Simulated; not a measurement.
Reactions of C$_{2}$H$_{7}$OSi, SMILES `[CH2][SiH2]OC` radical.

Isolated molecules relaxed with PBE0-D4/def2-TZVP; ΔE leaves out vibrations. CBS: MP2 limit from def2 TZ/QZ plus the TZ coupled-cluster correction, frozen cores. This one scheme is used for every species, atoms too. For atomizations the MP2-based limit and the directly extrapolated one differ by several kJ/mol either way, and by 10 to 25 for some Ge, Se and Sn compounds, so smaller differences from it don't rank the levels. DFT in def2-TZVPP. Open shells (•) are unrestricted, without spin–orbit coupling. Spin–orbit coupling would lower the free atoms: a little for C, O, Si. One conformer a species, not always the lowest.

```json
{"reaction": "`[CH2][SiH2]OC`• → `CC[SiH]O`•", "CCSD(T)/CBS(def2) (kJ/mol)": "-87"}
{"reaction": "`[CH2][SiH2]OC`• → `CO[SiH]C`•", "CCSD(T)/CBS(def2) (kJ/mol)": "?"}
{"reaction": "`[CH2][SiH2]OC`• → `[CH2]C[SiH2]O`•", "CCSD(T)/CBS(def2) (kJ/mol)": "-55"}
{"reaction": "`[CH2][SiH2]OC`• → 2 C• + 7 H• + O• + Si•", "CCSD(T)/CBS(def2) (kJ/mol)": "3941"}
{"reaction": "`[CH2][SiH2]OC`• → `[CH2][SiH](C)O`•", "CCSD(T)/CBS(def2) (kJ/mol)": "-105"}
```

Question: Fill in the missing values. (Estimate.)

Answer: The calculation gave: `[CH2][SiH2]OC`• → `CO[SiH]C`•: -43.5 kJ/mol.

Largest T1 diagnostic: 0.013, for `CO[SiH]C`•.

Wall times of runs on species here (11 atoms): PBE0-D4/def2-TZVPP single point (5 runs), 1.3 to 4.2 s each; CCSD(T)/def2-TZVPP single point (5 runs), 3.3 to 20 min each. They ran on 4 threads of various AMD EPYC, Arm Neoverse and Intel Xeon processors (where recorded). Some hosts were shared with other jobs. The program was a development build.
